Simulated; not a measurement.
Isolated molecules relaxed with PBE0-D4/def2-TZVP; ΔE leaves out vibrations. CCSD(T)/CBS adds triple-zeta CCSD(T) − MP2 to the extrapolated MP2 energy (def2 sets, frozen cores). This one scheme is used for every species. Functionals use def2-TZVPP. HSE06 is defined as in plane-wave codes. One conformer a species, not always the lowest.

`N[SiH](Cl)Cl` + CH₄ → `C[SiH](N)Cl` + HCl  (formal exchange of groups at the Si–Cl bond)

`N[SiH](Cl)Cl`:

```xyz
7

N    -0.140    0.982    0.505
Si   -0.116   -0.509   -0.294
Cl    0.422   -0.158   -2.231
Cl    1.216   -1.881    0.459
H     0.595    1.655    0.357
H    -0.533    1.053    1.430
H    -1.445   -1.141   -0.225
```

CH₄:

Z-matrix (Å, degrees):
```
C
H 1 1.090
H 1 1.090 2 109.5
H 1 1.090 2 109.5 3 -120.0
H 1 1.090 2 109.5 3 120.0
```

`C[SiH](N)Cl`:

Z-matrix (Å, degrees):
```
C
Si 1 1.853
H 1 1.092 2 110.6
H 1 1.092 2 110.4 3 120.5
H 1 1.093 2 110.6 3 -119.3
N 2 1.706 1 110.0 3 179.0
Cl 2 2.081 1 106.9 3 55.1
H 2 1.480 1 113.9 3 -60.4
H 6 1.008 2 119.7 1 169.1
H 6 1.008 2 120.0 1 -47.8
```

HCl:

```xyz
2

Cl   -0.532   -0.260    0.242
H     0.532    0.260   -0.242
```

Task: Is it downhill or uphill in electronic energy at CCSD(T)/CBS, and by how much? (Best estimate.)

Result: The calculation gave: Uphill: ΔE = +98.0 kJ/mol.

Task: What do these levels give: B97M-V, PBE0-D4, r2SCANh-D4, PBE0, r2SCANh, r2SCAN0, HSE06, LC-ωPBE, HF/def2-SVP, MP2/def2-TZVPP, HF/def2-QZVPP, SCS-MP2/def2-QZVPP? (Estimate.)

Result: Computed: B97M-V 103.2, PBE0-D4 97.8, r2SCANh-D4 101.6, PBE0 98.1, r2SCANh 101.9, r2SCAN0 101.9, HSE06 98.2, LC-ωPBE 96.3, HF/def2-SVP 104.2, MP2/def2-TZVPP 100.1, HF/def2-QZVPP 105.4, SCS-MP2/def2-QZVPP 101.2 kJ/mol.

Largest T1 diagnostic among the species: 0.009.

Leaving LDA and LC-ωPBE aside and taking each functional with its dispersion term where it has one, the values, not all of them listed here, spread over 6.7 kJ/mol, from revPBE-D4 to B97M-V. LDA lies −4.5 kJ/mol from PBE without D4. In def2-TZVPP, CCSD(T) changes the Hartree–Fock value by −10.9 kJ/mol (the triples alone add −0.1 kJ/mol) and MP2 changes it by −5.4 kJ/mol.

Wall-clock times of runs on species here (2 to 10 atoms): CCSD(T)/def2-SVP single point (4 runs), 0.1 to 3.5 s each on 2 threads; PBE0-D4/def2-TZVPP single point (4 runs), 0.2 to 3.4 s each on 2 threads; B97M-V/def2-TZVPP single point (4 runs), 0.7 to 8 s each on 2 threads; PBE0-D4/def2-TZVP vibrational analysis (4 runs), 1.5 to 95 s each on 2 threads, plus one NVIDIA H100 GPU for one of the runs. The processor was AMD EPYC 7R13 (where recorded). Some hosts and some GPUs were shared, and the program was a development build.
